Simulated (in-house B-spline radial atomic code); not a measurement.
# Solving the quasi-particle equation for 6s of the radon ion Rn⁶⁺

Configuration [Xe] 4f14 5d10 6s2, start PBE; correlation leaves out the 12 deepest shells. Computed with a B-spline radial code for spherical atoms: all electrons, scalar-relativistic (spin-free one-electron X2C), finite nucleus, each spin shell either full or empty, empty states to l = 9 with an (l + 1/2)⁻⁴ tail; G0W0 by contour deformation at full frequency.

At the mean-field level ε = -84.991 eV the matrix elements are Σx = -24.086 eV, v_xc = -20.433 eV and Σc(ε) = -2.701 eV, and the slope of the correlation self-energy is dΣc/dω = -0.0352. The quasi-particle energy solves E = ε + Σx − v_xc + Σc(E).

**Question.** What does the linearised equation give?

**Answer.** Z = 1/(1 − dΣc/dω) = 1/1.0352 = 0.9660. The first-order shift is Σx − v_xc + Σc(ε) = -24.086 − (-20.433) + (-2.701) = -6.354 eV, so E ≈ ε + Z × shift = -84.991 + 0.9660 × (-6.354) = -91.129 eV.

**Question.** How does that compare with the full solution and with static screening?

**Answer.** Solving the equation at full frequency dependence gives E = -91.140 eV, where Σc = -2.495 eV and the weight is 0.969; the linearised value is off by 11 meV. Leaving Z out would give -91.345 eV. Static COHSEX puts -4.739 eV in place of Σc and gives -93.383 eV, 2.24 eV deeper.

The calculation behind this needed 5.2 s on one thread of Arm Neoverse N1. The host was shared, so the time is rough.
